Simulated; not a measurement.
Series: metal phthalocyanines. Isolated molecules, 0 K electronic values unless said otherwise. Each species was relaxed from one start; no search for lower structures was made at this level. Multiplicities of some members were assumed. In the def2 sets, heavy atoms carry core potentials.

All values below come from PBE-D3(BJ)/def2-SVP. All candidates: neutral, multiplicity 1.

The vertical ionisation energy (Delta-SCF) comes out as 6.44 eV and the vertical electron affinity (Delta-SCF) is 1.94 eV. The HOMO–LUMO gap is 1.57 eV.

Q: Say which member has these values.
A) titanyl phthalocyanine
B) Pt phthalocyanine
C) chlorogallium phthalocyanine
D) chloroaluminium phthalocyanine

A: B, Pt phthalocyanine. The others give chlorogallium phthalocyanine: 6.49 eV, 2.19 eV, 1.40 eV; chloroaluminium phthalocyanine: 6.47 eV, 2.18 eV, 1.39 eV; titanyl phthalocyanine: 6.49 eV, 2.17 eV, 1.41 eV
